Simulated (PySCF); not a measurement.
AgF (SMILES [F][Ag]), singlet, geometry from GFN2-xTB (such geometries of metal compounds can be far from the true shape) (all electrons, no relativity).

Input for PySCF:
```python
from pyscf import gto, scf, dft

mol = gto.M(
    atom='''
Ag   -0.000000   -0.000000   -0.316785
F     0.000000    0.000000    1.654320
''',
    basis='3-21g',
    charge=0,
    spin=0,
    verbose=4,
)

mf = dft.RKS(mol)
mf.xc = 'blyp'
mf.kernel()
```

Give the HOMO-LUMO gap at the level BLYP/3-21G in PySCF.

1.93 eV

Give the HOMO energy at the level BLYP/3-21G.

-5.19 eV

What is the computed dipole moment (BLYP/3-21G)?

4.11 D
